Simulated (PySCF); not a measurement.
C6H14Ge.
Numbering: `[CH3:1][GeH:2]1[CH2:3][CH2:4][CH2:5][CH2:6][CH2:7]1` (hydrogens: H8, H9, H10 on C1; H11 on Ge2; H12, H13 on C3; H14, H15 on C4; H16, H17 on C5; H18, H19 on C6; H20, H21 on C7)

Geometry (PBE0-D3(BJ)/def2-SVP, Å), atoms numbered from 1 in this order:
```xyz
21
C6H14Ge angstrom
C      2.531   -0.157    0.240
Ge     1.043    0.214   -0.976
C     -0.087    1.655   -0.269
C     -0.933    1.141    0.899
C     -1.803   -0.072    0.558
C     -1.034   -1.359    0.253
C     -0.197   -1.307   -1.029
H      3.166   -0.963   -0.158
H      2.155   -0.470    1.225
H      3.155    0.739    0.379
H      1.594    0.553   -2.381
H     -0.742    2.004   -1.085
H      0.527    2.518    0.034
H     -1.584    1.951    1.271
H     -0.276    0.876    1.748
H     -2.488   -0.262    1.400
H     -2.448    0.178   -0.305
H     -0.381   -1.593    1.114
H     -1.752   -2.195    0.193
H      0.349   -2.251   -1.183
H     -0.857   -1.178   -1.904
```

Level: PBE0/pcSseg-1 and PBE0/def2-SVPD in PySCF, non-relativistic, on one gas-phase PBE0-D3(BJ)/def2-SVP geometry that isn't relaxed in the solvent. The solvent is an IEF-PCM continuum (cavity from Bondi-type radii × 1.2). Specific hydrogen bonds and non-electrostatic terms are outside this model. Spin–orbit coupling is left out although an atom past zinc is present.

Gas phase at PBE0/pcSseg-1: HOMO -7.40 eV, LUMO 1.15 eV, dipole 0.51 D.

Q: What does the continuum do to the energy, the frontier levels and the dipole at PBE0/pcSseg-1 in chloroform and acetonitrile?

A: 
| solvent | ε | E(solvent) − E(gas) (kcal/mol) | polarisation term (kcal/mol) | distortion of the solute (kcal/mol) | HOMO (eV) | LUMO (eV) | dipole (D) |
| --- | --- | --- | --- | --- | --- | --- | --- |
| chloroform | 4.711 | -0.68 | -0.72 | 0.04 | -7.30 | 1.28 | 0.66 |
| acetonitrile | 35.69 | -0.96 | -1.03 | 0.07 | -7.28 | 1.32 | 0.73 |

Polarisation term: ½ Σ q·V over the induced surface charges. Distortion: the rise of the solute's own energy as its density leaves the gas-phase optimum. From chloroform to acetonitrile the lowering changes by a factor 1.40, Onsager's factor (ε − 1)/(2ε + 1) by 1.35 and ε itself by 7.6.

Q: Give the dipole vector in the frame of the coordinates (D, pointing from negative to positive charge), gas and acetonitrile.

A: Gas (-0.24, -0.10, 0.44), solvent (-0.31, -0.15, 0.64). Its length changes by +44 % and its direction by 3°.

Q: Which Mulliken charges (PBE0/pcSseg-1) respond most in acetonitrile (means over atoms taken as equivalent)?

A: 
```tsv
atoms	environment	gas (e)	solvent (e)	change
H11	Ge–H hydrogen	-0.012	-0.035	-0.023
C1	sp3 carbon bound to germanium	-0.552	-0.572	-0.020
Ge2	germanium bonded to 3 C and H	+0.540	+0.556	+0.016
C3/C7	sp3 carbon bound to germanium	-0.467	-0.475	-0.008
H8/H9/H10	methyl hydrogen	+0.135	+0.142	+0.007
H15/H18	methylene hydrogen	+0.115	+0.121	+0.006
C4/C6	ring CH2 carbon	-0.232	-0.238	-0.006
C5	ring CH2 carbon	-0.219	-0.224	-0.005
```

Q: How do the nuclear quadrupole coupling constants eQVzz/h respond in acetonitrile?

A: 
| nucleus | Q (barn) | gas (MHz) | solvent (MHz) | η gas | η solvent |
| --- | --- | --- | --- | --- | --- |
| 73Ge at Ge2 | -0.196 | -6.40 | -9.52 | 0.28 | 0.08 |

Gas phase at PBE0/def2-SVPD: HOMO -7.34 eV, LUMO 0.56 eV, dipole 0.56 D.

Q: What does the continuum do to the energy, the frontier levels and the dipole at PBE0/def2-SVPD in acetonitrile?

A: 
```tsv
solvent	ε	E(solvent) − E(gas) (kcal/mol)	polarisation term (kcal/mol)	distortion of the solute (kcal/mol)	HOMO (eV)	LUMO (eV)	dipole (D)
acetonitrile	35.69	-1.00	-1.10	0.10	-7.21	0.71	0.81
```

Q: How does the static polarisability (PBE0/def2-SVPD, frozen core, with the continuum's full static response) change?

A: 
| medium | isotropic (au) | principal values (au) | ⟨r²⟩ of the electrons (bohr²) |
| --- | --- | --- | --- |
| gas | 99.5 | 92.3, 97.8, 108.4 | 1127.4 |
| acetonitrile | 139.3 | 134.9, 136.4, 146.5 | 1127.6 |

The isotropic value in acetonitrile is 1.40 times the gas-phase one; no cavity-field correction is applied. ⟨r²⟩ is taken about the centre of nuclear charge.

Wall-clock times with 21 atoms in the input: PBE0/pcSseg-1 NMR shielding (3 runs), 61 to 74 s each; TDDFT PBE0/def2-SVPD (2 runs), 96 s to 11 min each. They ran on one thread of Intel Xeon at 2.7 GHz. The times give a sense of scale, and aren't a controlled comparison. The hosts were shared, so the times are rough.
